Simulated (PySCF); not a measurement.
# Checking a proposed structure

A compound C5H6N2 gives the data below (simulated from a calculation) and was assigned the structure `Nc1ccccn1`.

¹³C{¹H} NMR (computed): δ 149.1 (C), 146.6 (CH), 143.4 (CH), 129.3 (CH), 124.1 (CH).

¹H NMR (600 MHz, computed): δ 8.34 (s, 1H), 8.26 (d, 1H), 7.14 (m, 1H), 6.93 (d, 1H), 3.29 (br s, 2H).

All values are calculated (PySCF 2.14.0 with density-fitted response routines): geometry from PBE0-D3(BJ)/def2-TZVP, NMR shieldings at B97-2/pcSseg-2/GIAO. Non-relativistic Hamiltonian, a single conformation, averaged over atoms made equivalent by symmetry, fast rotation or ring inversion, no solvent.

Referencing at the same level of theory: TMS for ¹H (31.64 ppm), ¹³C (185.38 ppm).

Question: Compare with the shifts computed for the proposed structure, pairing carbons in order of shift.

Answer: Structure with atom numbers: `[NH2:1][c:2]1[cH:3][cH:4][cH:5][cH:6][n:7]1`. Hydrogens are named by the atom that carries them.

| atom | computed for proposal | given list | difference |
| --- | --- | --- | --- |
| C2 | 165.9 | 149.1 | +16.8 |
| C6 | 157.5 | 146.6 | +10.9 |
| C4 | 144.1 | 143.4 | +0.7 |
| C5 | 118.0 | 129.3 | -11.3 |
| C3 | 110.7 | 124.1 | -13.4 |

The rms difference is 11.9 ppm and the largest +16.8 ppm at C2 (aromatic carbon bearing nitrogen). The proposal doesn't fit.

Question: Which isomer fits?

Answer: SMILES Nc1cccnc1.

1. Carbon types of the structure: 1 × C, 4 × CH, leaving 2 H on heteroatoms.
2. δC 149.1: aromatic carbon bearing nitrogen; σ withdrawal by the attached heteroatom moves it downfield of the ring CH carbons.
3. δC 146.6, 143.4: aromatic CH next to a ring nitrogen; the adjacent pyridine-type nitrogen withdraws density from it.
4. δC 129.3, 124.1: aromatic CH.
5. δH 8.34, 8.26: hydrogen on an aromatic CH next to a ring nitrogen; ring current plus the neighbouring ring nitrogen.

This is the structure that produced the data.

The OH or NH signal is concentration- and solvent-dependent in practice; the value given is the gas-phase one. Shifts are as computed. Against solution values, carbons near 30 ppm lie about +3 ppm off and those near 130 ppm about +7 ppm. Of 1211 compounds with measured shifts, 218 miss one by over three times the rms of a fit or turn the order of signals round; such compounds aren't used in these exercises. Multiplicities follow the n + 1 count of equivalent neighbours, as no J values were calculated; m marks all less simple cases, F and P coupling included.

Cost: of two timed runs behind this (B97-2/pcSseg-2 NMR shielding; inputs of 13 atoms), the shorter took 42 s of wall time and the longer 49 s, on one thread of Arm Neoverse V2 or Intel Xeon Platinum 8375C. The hosts were shared with other jobs.
